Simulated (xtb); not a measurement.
xtb input (GFN2-xTB):

```bash
xtb mol.xyz --gfn 2 --ohess tight --chrg 0 --uhf 1
```
mol.xyz:
```
17

C      2.48163323    -0.26289228    -0.05043280
C      1.05559322    -0.67578863    -0.27900071
C     -0.04859374     0.05349584    -0.33182776
C     -0.11253124     1.56868470    -0.30323187
C     -1.43741499    -0.60254100    -0.60087865
C     -2.26769001    -0.48269869     0.64900377
H      2.89388458    -0.81710783     0.73045813
H      3.06281288    -0.44812376    -0.96998294
H      2.56389088     0.81235391     0.21719248
H      0.94650596    -1.79804010    -0.41378572
H     -0.72836242     1.95444880    -1.13593792
H      0.86518493     2.03379450    -0.38415717
H     -0.53356237     1.84269206     0.65603855
H     -1.30778912    -1.70630015    -0.85630857
H     -2.50303621     0.54775917     0.89968534
H     -1.78418997    -0.97328564     1.53675640
H     -3.27452264    -1.07526393     0.46154438
```

Output:

```
           -------------------------------------------------
          |                Calculation Setup                |
           -------------------------------------------------

           -------------------------------------------------
          |                 G F N 2 - x T B                 |
           -------------------------------------------------

        Reference                      10.1021/acs.jctc.8b01176
      * Hamiltonian:
        H0-scaling (s, p, d)           1.850000    2.230000    2.230000
        zeta-weighting                 0.500000
      * Dispersion:
        s8                             2.700000
        a1                             0.520000
        a2                             5.000000
        s9                             5.000000
      * Repulsion:
        kExp                           1.500000    1.000000
        rExp                           1.000000
      * Coulomb:
        alpha                          2.000000
        third order                    shell-resolved
        anisotropic                    true
        a3                             3.000000
        a5                             4.000000
        cn-shift                       1.200000
        cn-exp                         4.000000
        max-rad                        5.000000

          ...................................................
          :                      SETUP                      :
          :.................................................:
          :  # basis functions                  35          :
          :  # atomic orbitals                  35          :
          :  # shells                           23          :
          :  # electrons                        35          :
          :  max. iterations                   250          :
          :  Hamiltonian                  GFN2-xTB          :
          :  restarted?                      false          :
          :  GBSA solvation                  false          :
          :  PC potential                    false          :
          :  electronic temp.          300.0000000     K    :
          :  accuracy                    1.0000000          :
          :  -> integral cutoff          0.2500000E+02      :
          :  -> integral neglect         0.1000000E-07      :
          :  -> SCF convergence          0.1000000E-05 Eh   :
          :  -> wf. convergence          0.1000000E-03 e    :
          :  Broyden damping             0.4000000          :
          :  net charge                          0          :
          :  unpaired electrons                  1          :
          ...................................................

 iter      E             dE          RMSdq      gap      omega  full diag
   1    -18.5720656 -0.185721E+02  0.337E+00    3.96       0.0  T
   2    -18.6021012 -0.300356E-01  0.186E+00    3.61       1.0  T
   3    -18.6009750  0.112612E-02  0.800E-01    3.97       1.0  T
   4    -18.6007775  0.197520E-03  0.430E-01    3.51       1.0  T
   5    -18.6038222 -0.304471E-02  0.110E-01    3.72       1.0  T
   6    -18.6039191 -0.968492E-04  0.499E-02    3.75       1.0  T
[...]
          |               Frequency Printout                |
           -------------------------------------------------
 projected vibrational frequencies (cm⁻¹)
eigval :       -0.00    -0.00    -0.00     0.00     0.00     0.00
Molecule has no symmetry elements
It seems to be the C1 point group
eigval :       27.98    99.39   120.97   140.49   218.09   247.24
eigval :      310.73   459.38   464.30   526.78   650.29   697.36
eigval :      831.39   978.92   999.13  1006.71  1034.99  1039.32
eigval :     1076.09  1099.51  1165.81  1224.11  1335.95  1399.83
eigval :     1404.54  1406.06  1456.53  1470.47  1474.97  1479.02
eigval :     1487.11  1492.07  1498.13  1507.00  2939.98  2948.76
eigval :     2972.82  2974.34  3002.56  3022.38  3044.10  3045.16
eigval :     3073.68  3075.69  3083.80
 reduced masses (amu)
   1:  9.44   2: 10.28   3:  8.97   4: 10.43   5:  9.48   6:  9.45   7:  1.56   8:  1.97
   9:  3.87  10:  4.99  11:  8.62  12:  8.17  13:  8.43  14:  9.63  15:  8.01  16:  8.34
  17:  2.73  18:  4.25  19:  8.70  20:  4.75  21:  3.99  22:  4.14  23:  4.47  24:  4.88
  25:  4.65  26:  9.11  27:  8.41  28:  3.14  29:  4.26  30:  2.97  31:  3.72  32:  2.82
  33:  7.98  34:  6.32  35:  3.57  36:  1.66  37:  2.08  38:  4.75  39:  2.06  40:  3.46
  41:  1.86  42:  1.89  43:  1.54  44:  1.54  45:  1.86  46:  1.60  47:  1.67  48:  1.69
  49:  1.76  50:  1.72  51:  1.81
 IR intensities (km·mol⁻¹)
   1:  0.12   2:  0.01   3:  0.09   4:  0.04   5:  0.12   6:  0.04   7:  0.26   8:  0.91
   9:  2.56  10:  0.10  11:  0.34  12:  0.01  13:  0.08  14:  0.57  15:  1.82  16:  0.34
  17:  0.05  18: 29.55  19:  0.00  20:  0.48  21:  4.69  22:  1.06  23:  3.16  24: 11.24
  25:  0.13  26: 48.34  27:  0.70  28:  0.01  29:  4.24  30:  2.05  31:  3.12  32:  5.86
  33: 15.02  34:  2.22  35:  3.10  36:  8.23  37:  1.90  38:  9.61  39:  3.92  40:  6.77
  41: 29.28  42: 34.77  43: 18.64  44: 28.32  45: 30.09  46: 26.06  47: 37.79  48: 20.12
  49:  2.95  50: 24.37  51:110.67
 Raman intensities (Ä⁴*amu⁻¹)
   1:  0.00   2:  0.00   3:  0.00   4:  0.00   5:  0.00   6:  0.00   7:  0.00   8:  0.00
   9:  0.00  10:  0.00  11:  0.00  12:  0.00  13:  0.00  14:  0.00  15:  0.00  16:  0.00
  17:  0.00  18:  0.00  19:  0.00  20:  0.00  21:  0.00  22:  0.00  23:  0.00  24:  0.00
  25:  0.00  26:  0.00  27:  0.00  28:  0.00  29:  0.00  30:  0.00  31:  0.00  32:  0.00
  33:  0.00  34:  0.00  35:  0.00  36:  0.00  37:  0.00  38:  0.00  39:  0.00  40:  0.00
  41:  0.00  42:  0.00  43:  0.00  44:  0.00  45:  0.00  46:  0.00  47:  0.00  48:  0.00
  49:  0.00  50:  0.00  51:  0.00
 output can be read by thermo (or use thermo option).
 writing <g98.out> molden fake output.
 recommended (thermochemical) frequency scaling factor: 1.0
           -------------------------------------------------
          |             Thermodynamic Functions             |
           -------------------------------------------------

c1  symmetry found (for desy threshold:  0.10E+00) used in thermo

          ...................................................
          :                      SETUP                      :
          :.................................................:
          :  # frequencies                          45      :
          :  # imaginary freq.                       0      :
          :  linear?                             false      :
          :  only rotor calc.                    false      :
          :  symmetry                               c1      :
          :  rotational number                       1      :
          :  scaling factor                  1.0000000      :
          :  rotor cutoff                   50.0000000 cm⁻¹ :
          :  imag. cutoff                  -20.0000000 cm⁻¹ :
          :.................................................:

    mode    ω/cm⁻¹     T·S(HO)/kcal·mol⁻¹    T·S(FR)/kcal·mol⁻¹   T·S(vib)
   ------------------------------------------------------------------------
       1     27.98    -1.77926 (  8.93%)    -1.22766 ( 91.07%)    -1.27692
       2     99.39    -1.03343 ( 93.98%)    -0.85277 (  6.02%)    -1.02256
       3    120.97    -0.91972 ( 97.16%)    -0.79460 (  2.84%)    -0.91617
       4    140.49    -0.83397 ( 98.42%)    -0.75032 (  1.58%)    -0.83264
       5    218.09    -0.58881 ( 99.72%)    -0.62011 (  0.28%)    -0.58889
       6    247.24    -0.52182 ( 99.83%)    -0.58296 (  0.17%)    -0.52193
Note: The following floating-point exceptions are signalling: IEEE_UNDERFLOW_FLAG IEEE_DENORMAL
normal termination of xtb
   ------------------------------------------------------------------------

   temp. (K)  partition function   enthalpy   heat capacity  entropy
                                   cal/mol     cal/K/mol   cal/K/mol   J/K/mol
 298.15  VIB   435.                 3621.585     22.139     22.485
         ROT  0.167E+06              888.752      2.981     26.878
         INT  0.726E+08             4510.337     25.120     49.362
         TR   0.734E+27             1481.254      4.968     39.150
         TOT                        5991.5908    30.0879    88.5127   370.3370

       T/K    H(0)-H(T)+PV         H(T)/Eh          T*S/Eh         G(T)/Eh
   ------------------------------------------------------------------------
    298.15    0.954821E-02    0.157661E+00    0.420552E-01    0.115606E+00
   ------------------------------------------------------------------------

         :::::::::::::::::::::::::::::::::::::::::::::::::::::
         ::                  THERMODYNAMIC                  ::
         :::::::::::::::::::::::::::::::::::::::::::::::::::::
         :: total free energy         -18.263438079753 Eh   ::
         ::.................................................::
         :: total energy              -18.379043682289 Eh   ::
         :: zero point energy           0.148112623724 Eh   ::
         :: G(RRHO) w/o ZPVE           -0.032507021188 Eh   ::
         :: G(RRHO) contrib.            0.115605602536 Eh   ::
         :::::::::::::::::::::::::::::::::::::::::::::::::::::

optimized geometry written to: xtbopt.xyz

           -------------------------------------------------
          | TOTAL ENERGY              -18.379043682289 Eh   |
          | TOTAL ENTHALPY            -18.221382850892 Eh   |
          | TOTAL FREE ENERGY         -18.263438079753 Eh   |
          | GRADIENT NORM               0.000080169050 Eh/α |
          | HOMO-LUMO GAP               3.883452675382 eV   |
           -------------------------------------------------

------------------------------------------------------------------------
------------------------------------------------------------------------
 total:
 SCF:
 ANC optimizer:
 analytical hessian:
```
